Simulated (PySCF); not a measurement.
A side-by-side comparison of computed properties.

First species: C₂H₁₂GeOSi₂.
Numbering: `[CH3:1][C@@H:2]([SiH3:3])[SiH2:4][O:5][GeH3:6]` (hydrogens: H7, H8, H9 on C1; H10 on C2; H11, H12, H13 on Si3; H14, H15 on Si4; H16, H17, H18 on Ge6)

Geometry (PBE0-D3(BJ)/def2-SVP, Å), atoms numbered from 1 in this order:
```
atom  x, y, z in Å
C1    -2.014   -1.476    0.069
C2    -1.556   -0.727   -1.191
Si3   -1.873    1.128   -1.070
Si4    0.233   -1.123   -1.619
O5     1.244   -0.712   -0.370
Ge6    2.089    0.752    0.182
H7    -1.408   -1.188    0.943
H8    -3.068   -1.270    0.315
H9    -1.911   -2.567   -0.048
H10   -2.143   -1.065   -2.069
H11   -1.514    1.815   -2.349
H12   -1.057    1.734    0.031
H13   -3.315    1.394   -0.765
H14    0.623   -0.392   -2.870
H15    0.373   -2.594   -1.841
H16    1.970    1.830   -0.914
H17    1.421    1.214    1.487
H18    3.555    0.356    0.419
```

Second species: C4H7N3S.
SMILES: `CN(C)c1cnns1`

Levels: B3LYP/def2-SVPD for dipole moment, HOMO energy, LUMO energy, HOMO–LUMO gap, static isotropic polarisability and electronic spatial extent ⟨r²⟩ about the centre of nuclear charge; TDDFT B3LYP/def2-SVPD for lowest singlet excitation; TDA B3LYP/def2-SVPD for lowest triplet excitation (Tamm–Dancoff); ΔSCF B3LYP/def2-SVPD for vertical ionisation energy; PBE0-D3(BJ)/def2-SVP for rotational constant A and rotational constant C. Geometries: PBE0-D3(BJ)/def2-SVP. Each structure is a single optimised conformer of the isolated species, non-relativistic unless stated; the electronic structure was computed with PySCF and density fitting.

Dipoles, sizes and rotational constants follow the conformer. The torsions of the flexible species, by atom-mapped SMILES:
- `[CH3:1][C@@H:2]([SiH3:3])[SiH2:4][O:5][GeH3:6]`: C1–C2–Si4–O5 -59°, C2–Si4–O5–Ge6 -86°
- `[CH3:1][N:2]([CH3:3])[c:4]1[cH:5][n:6][n:7][s:8]1`: C1–N2–C4–C5 -9°

Values for the first species:

| Item | Value |
| --- | --- |
| Dipole moment | 0.42 D |
| HOMO energy | -7.69 eV |
| LUMO energy | -0.46 eV |
| HOMO–LUMO gap | 7.23 eV |
| Lowest singlet excitation | 6.29 eV |
| Lowest triplet excitation (Tamm–Dancoff) | 6.07 eV |
| Static isotropic polarisability | 112.3 au |
| Vertical ionisation energy | 9.52 eV |
| Electronic spatial extent ⟨r²⟩ about the centre of nuclear charge | 1775 bohr² |
| Rotational constant A | 2.170 GHz |
| Rotational constant C | 0.656 GHz |

Task: Estimate the same properties for the second species, and the change in each.

Result: 
```json
{"property": "dipole moment", "first": "0.42 D", "second": "6.11 D", "second less first": "+5.69 D"}
{"property": "HOMO energy", "first": "-7.69 eV", "second": "-6.23 eV", "second less first": "+1.46 eV"}
{"property": "LUMO energy", "first": "-0.46 eV", "second": "-1.13 eV", "second less first": "-0.67 eV"}
{"property": "HOMO–LUMO gap", "first": "7.23 eV", "second": "5.10 eV", "second less first": "-2.13 eV"}
{"property": "lowest singlet excitation", "first": "6.29 eV", "second": "4.34 eV", "second less first": "-1.95 eV"}
{"property": "lowest triplet excitation (Tamm–Dancoff)", "first": "6.07 eV", "second": "3.30 eV", "second less first": "-2.77 eV"}
{"property": "static isotropic polarisability", "first": "112.3 au", "second": "91.9 au", "second less first": "-20.4 au"}
{"property": "vertical ionisation energy", "first": "9.52 eV", "second": "8.19 eV", "second less first": "-1.33 eV"}
{"property": "electronic spatial extent ⟨r²⟩ about the centre of nuclear charge", "first": "1775 bohr²", "second": "1113 bohr²", "second less first": "-662 bohr²"}
{"property": "rotational constant A", "first": "2.170 GHz", "second": "3.504 GHz", "second less first": "+1.334 GHz"}
{"property": "rotational constant C", "first": "0.656 GHz", "second": "1.036 GHz", "second less first": "+0.380 GHz"}
```

On the first: The ΔSCF ionisation energy exceeds −ε(HOMO) by 1.83 eV with B3LYP. S1 lies 0.94 eV below the HOMO–LUMO gap; its leading configuration is HOMO→LUMO, weight 0.96. Relativistic effects, spin–orbit coupling among them, are left out although an element past zinc is present.

On the second: In atomic units the dipole is 2.40 e·bohr (1 au = 2.5417 D). The vertical singlet–triplet gap S1 − T1 is 1.04 eV (TDDFT singlet less Tamm–Dancoff triplet; S1: HOMO−1→LUMO, weight 0.98; T1: HOMO→LUMO, weight 0.96).

Wall times with 15 to 18 atoms in the input: TDDFT B3LYP/def2-SVPD (2 runs), 3.5 to 6.4 min each; PBE0-D3(BJ)/def2-SVP geometry optimisation (2 runs), 2.4 to 10 min each. They ran on one thread of Arm Neoverse V1 or Intel Xeon Platinum 8259CL. Each time covers all that its run computed. The hosts were shared, so the times are rough.
